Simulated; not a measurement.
Relaxation of C2H6BFOS (12 atoms, charge 0, multiplicity 1), to a largest force component of 0.015 eV/Å in at most 40 steps.

The calculation used RKS PBE-D4/6-31G.

```xyz
12
Properties=species:S:1:pos:R:3
B -0.956 -1.812 -0.949
C -0.553 -0.440 -0.221
O -0.953 -0.533 1.115
F -1.109 0.644 -0.838
S 1.270 -0.278 -0.388
C 1.405 1.375 0.433
H -0.191 -2.470 -1.488
H -2.110 -2.044 -0.993
H -1.078 0.404 1.501
H 2.422 1.753 0.383
H 0.703 2.111 -0.070
H 1.081 1.269 1.505
```

Problem. Where does it end, and by what steps?

Solution. The run ended unconverged. Limits of this set-up: no polarisation functions. After 39 steps the energy has fallen by 1.452 eV; F4 moved furthest, 2.63 Å. Parted: C2–F4. Joined: B1–F4.

```
step  energy less start (eV)  largest force component (eV/Å)  accepted
   0                  0.0000                           3.044       yes
   2                 -0.3898                           0.588       yes
   4                 -0.4396                           0.313       yes
   6                 -0.4498                           0.196       yes
   8                 -0.4605                           0.178       yes
  10                 -0.4630                           0.050       yes
  12                 -0.4637                           0.032       yes
  14                 -0.4693                           0.225       yes
  16                 -0.5415                           0.464       yes
  18                 -0.7535                           0.772       yes
  20                 -0.9462                           0.423       yes
  22                 -1.0431                           0.314       yes
  24                 -1.0744                           0.559       yes
  26                 -1.1060                           0.137       yes
  28                 -1.1174                           0.256       yes
  30                 -1.1487                           0.445       yes
  32                 -1.2548                           0.478       yes
  34                 -1.3869                           0.435       yes
  36                 -1.3619                           0.827        no
  38                 -1.4496                           0.196       yes
  39                 -1.4521                           0.052       yes
```

```xyz
12
Properties=species:S:1:pos:R:3
B -1.132 -1.519 -1.146
C -0.547 -0.265 -0.417
O -1.323 0.548 0.318
F -2.546 -1.487 -1.380
S 1.245 0.017 -0.489
C 1.508 1.218 0.956
H -0.428 -1.801 -2.109
H -0.787 -2.324 -0.245
H -0.860 1.264 0.832
H 2.597 1.324 1.041
H 1.083 2.210 0.737
H 1.120 0.794 1.894
```

The run took 5.1 min on 1 thread of Arm Neoverse N1 (shared host), peak memory 0.2 GiB.
